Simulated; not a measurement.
A set of 12 reactions (ligand exchange), with CCSD(T)/CBS values in kJ/mol:

```
                                                                   reaction      ΔE
                 `[CH3][Al]([OH])[F]` + H₂Se → `[CH3][Al]([OH])[SeH]` + H–F    65.4
                                     `FB[SiH2]Cl` + NH₃ → `N[SiH2]BF` + HCl    53.9
                                  `B[SiH](C)Cl` + H–F → `B[SiH](F)Cl` + CH₄  -138.1
 `C[Se][Hf]([Cl])([Cl])[Cl]` + NH₃ → `[NH2][Hf]([Cl])([Cl])[Cl]` + `C[SeH]`    30.1
          `[BH2][AlH][AlH][CH3]` + CH₃SH → `[BH2][AlH][S]C` + `[CH3][AlH2]`  -107.9
                       `[SiH3]O[SiH2]S` + H₂Se → `S[SiH2][SeH]` + `O[SiH3]`    54.2
                                `O[Si](O)(O)F` + H–F → `O[Si](O)(F)F` + H₂O   -38.6
`F[C]1=C([SiH3])[CH2][AlH]1` + `OBCl` → `[SiH3]OBCl` + `F[C]1=C[CH2][AlH]1`   -74.9
                     `[SiH3]B[CH2][InH2]` + H₂S → `[SH][InH2]` + `CB[SiH3]`   -47.8
            `F[SiH2][CH](F)[SnH3]` + `C[SeH]` → `C[Se][SnH3]` + `FC[SiH2]F`  -100.9
       `[CH3][V](=[O])([OH])[OH]` + CH₃OH → `C[O][V](=[O])([OH])[OH]` + CH₄  -150.7
                `F[CH2][AlH][F]` + `O[SiH3]` → `F[CH2][AlH][O][SiH3]` + H–F    19.1
```

Isolated molecules relaxed with PBE0-D4/def2-TZVP; ΔE leaves out vibrations. CCSD(T)/CBS is the MP2 limit (def2-TZVPP, def2-QZVPP) plus CCSD(T) − MP2 in def2-TZVPP, frozen cores. This one scheme is used for every species. DFT in def2-TZVPP. B3LYP here is the variant with VWN-RPA as its local correlation; programs differ in this. def2 core potentials past Kr. For Hf, In, Se, Sn, V outer-core shells are correlated without core-valence functions, which leaves a few kJ/mol of doubt a bond. Scalar relativity is left out up to krypton. One conformer a species, not always the lowest.

(1) Give the mean, mean absolute and largest difference (level minus CCSD(T)/CBS, kJ/mol) for: PBE-D4, PBE0-D4, B3LYP-D4, ωB97M-V, r2SCAN, PBE0, B3LYP, MP2/def2-TZVPP, SCS-MP2/def2-TZVPP, CCSD(T)/def2-TZVPP, HF/def2-QZVPP, MP2/def2-QZVPP, SCS-MP2/def2-QZVPP, CCSD/CBS(def2). (Estimate.)

The largest T1 diagnostic in the set is 0.031, for `[CH3][V](=[O])([OH])[OH]` (customary mark 0.02).

CCSD(T)/CBS is a level of theory with its own doubt, and the functionals carry their triple-zeta basis error, so these figures describe this set and don't rank the functionals.

Results:

(1) Computed: 
```
             level  mean  mean absolute  largest
            PBE-D4   1.4            7.7     17.2
           PBE0-D4   0.1            5.6     11.5
          B3LYP-D4  -2.6            5.7    -20.2
           ωB97M-V  -1.0            4.5    -10.6
            r2SCAN  -2.2            6.1    -18.8
              PBE0  -0.7            6.4    -16.8
             B3LYP  -4.1            9.9    -31.5
    MP2/def2-TZVPP  -1.3            4.0    -19.5
SCS-MP2/def2-TZVPP  -2.0            4.6    -10.4
CCSD(T)/def2-TZVPP   0.7            3.0      7.0
     HF/def2-QZVPP  -9.5           18.8    -64.5
    MP2/def2-QZVPP  -1.7            4.4    -17.5
SCS-MP2/def2-QZVPP  -2.5            4.3     -9.2
    CCSD/CBS(def2)  -0.7            3.8     12.1
```

Wall times of runs on species here (2 to 12 atoms): PBE-D4/def2-TZVPP single point (40 runs), 0.2 to 33 s each on 2 to 4 threads, plus one NVIDIA H100 GPU for one of the runs; B3LYP-D4/def2-TZVPP single point (40 runs), 0.25 s to 2.8 min each on 2 to 4 threads, plus one NVIDIA H100 GPU for one of the runs; CCSD(T)/def2-QZVPP single point (14 runs), 0.75 s to 6.2 min each on 2 to 4 threads, plus one NVIDIA H100 GPU for 3 of the runs; wB97M-V/def2-TZVPP single point (40 runs), 0.55 s to 2.6 min each on 2 to 4 threads, plus one NVIDIA H100 GPU for one of the runs; PBE0-D4/def2-TZVP relaxation (40 runs), 0.6 s to 4.8 min each on 2 to 4 threads, plus one NVIDIA H100 GPU for 3 of the runs; PBE0-D4/def2-TZVP vibrational analysis (36 runs), 0.8 s to 4.7 min each on 2 to 4 threads, plus one NVIDIA H100 GPU for one of the runs. They ran on various AMD EPYC, Arm Neoverse and Intel Xeon processors (where recorded). Some hosts and some GPUs were shared with other jobs. The program was a development build.
